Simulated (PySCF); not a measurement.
PySCF input file for Ga(H)2(OH)(MeCN) (C₂H₆GaNO), SMILES CC#N.[OH][GaH2] (of its parts, which are bonded in the computed structure), neutral, multiplicity 1, PBE0/pcSseg-1. Geometry: PBE-D3(BJ)/def2-SVP. The structure was generated by enumeration; whether it is a known compound was not checked.

```python
import numpy as np
from pyscf import gto, scf, dft
from pyscf.prop.nmr import rks as nmr

mol = gto.M(
    atom='''
    Ga   -1.21511718    0.22705553    0.14294698
    H    -1.54776953   -0.81755054    1.27852771
    H    -1.83604387    0.24011285   -1.31715608
    O    -0.64325050    1.82754756    0.82773070
    H    -0.64510153    2.51240480    0.13566348
    C     3.24028239   -1.44540196   -0.61435737
    C     1.86894937   -0.98758922   -0.48477019
    N     0.76976971   -0.61463622   -0.37365989
    H     3.93016908   -0.69799566   -0.17448101
    H     3.49827499   -1.58688950   -1.68253124
    H     3.37132872   -2.40878338   -0.08284015
    ''',
    basis='pcSseg-1',
    charge=0,
    spin=0,
    max_memory=1600,
    verbose=3,
)
mf = dft.RKS(mol, xc='pbe0')
mf.grids.level = 3
mf.conv_tol = 1e-10
mf.max_cycle = 100
mf.kernel()
n = nmr.NMR(mf)
n.verbose = 2
n.max_cycle_cphf = 60
sigma = n.kernel()
print('atom   isotropic/ppm   span/ppm')
for i, s in enumerate(sigma):
    w = np.linalg.eigvalsh((s + s.T) / 2)
    print(f'{mol.atom_symbol(i):2s}{i + 1:3d} {w.mean():14.3f} {w[2] - w[0]:11.3f}')
```

Program output:

```
converged SCF energy = -2133.93870087336
atom   isotropic/ppm   span/ppm
Ga  1       1493.802     275.646
H   2         26.765      16.210
H   3         26.604      16.077
O   4        292.217     107.345
H   5         30.411      19.058
C   6        180.848      25.667
C   7         58.751     329.077
N   8         -0.326     483.947
H   9         28.785      11.349
H  10         28.917      11.555
H  11         28.853      11.506
```

The calculation finished and met its thresholds.
